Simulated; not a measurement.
Ionisation of the hassium ion Hs+, [Rn] 5f14 6d5 7s2, to [Rn] 5f14 6d5 7s1 as the strength of local exchange is varied. Method: scalar-relativistic Kohn-Sham, Slater X-alpha exchange (alpha = 2/3 is LDA exchange), no correlation, spin-polarised, spherical densities, finite nucleus; open shells are filled with parallel spins first (spin-orbit coupling, left out, can overturn this in heavy ions); Fermi nuclear charge, rms radius 5.97 fm (estimated from 0.836 A^(1/3) + 0.57 fm); computed with a radial shooting solver on a logarithmic mesh with Libxc functionals.

| alpha | E(Hs+) (hartree) | exchange (hartree) | IE (eV) | -e of the level emptied (eV) | <r> of it (bohr) |
|---|---|---|---|---|---|
| 0.567 | -42401.7614 | -512.9903 | 15.767 | 12.362 (7s) | 2.751 |
| 0.667 | -42493.3974 | -604.8242 | 16.378 | 13.027 (7s) | 2.716 |
| 0.687 | -42511.7494 | -623.2398 | 16.503 | 13.163 (7s) | 2.708 |
| 0.818 | -42632.1591 | -744.2634 | 17.348 | 14.090 (7s) | 2.662 |
| 0.976 | -42777.8571 | -891.1569 | 18.421 | 15.275 (7s) | 2.606 |
| 0.991 | -42791.7159 | -905.1550 | 18.525 | 15.391 (7s) | 2.601 |

NIST Atomic Spectra Database: 18.2 +/- 0.5 eV (semi-empirical). The Delta-SCF value meets it near alpha = 0.94. Open shells are spherical and high-spin; term and fine-structure splittings are not resolved. Spin-orbit splitting is averaged out at the scalar-relativistic level.

Time and hardware: 12 timed runs behind this took 0.28 to 0.32 s of wall time each (median 0.29 s), on one thread (processor not recorded).
